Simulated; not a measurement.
Results of a calculation; reference values are marked as such.
Ionisation of Rf3+, [Rn] 5f14 7s1, to Rf4+, [Rn] 5f14, under several functionals. Dirac Kohn-Sham, spin-unpolarised, spherical densities, point nucleus; a radial shooting solver on a logarithmic mesh with Libxc functionals.

| functional | E(Rf3+) (hartree) | Exc (hartree) | IE (eV) | -e(HOMO) (eV) | <r> HOMO (bohr) | IE error (eV) |
|---|---|---|---|---|---|---|
| RPBE | -38778.4224 | -607.1588 | 31.932 | 27.791 | 2.719 | +0.062 |
| B86b exchange with PBE correlation | -38779.6001 | -608.3424 | 32.033 | 28.037 | 2.702 | +0.163 |
| AM05 | -38759.6800 | -588.2496 | 31.865 | 27.958 | 2.695 | -0.005 |
| XLYP | -38780.6779 | -609.4119 | 32.361 | 28.189 | 2.712 | +0.491 |

NIST Atomic Spectra Database: 31.87 eV (theoretical). Closest: AM05. The Delta-SCF values span 0.50 eV, the total energies 21.00 hartree. The highest occupied level is 7s1/2. Spin polarisation and multiplet splitting are left out, so open shells lie too high by an amount that depends on their filling.

Beside tabulated values, note that spin-unpolarised runs miss the spin-polarisation part of the exchange energy of open shells.

Timing: 8 timed runs behind this took 0.22 to 0.26 s of wall time each (median 0.24 s), on one thread (processor not recorded).
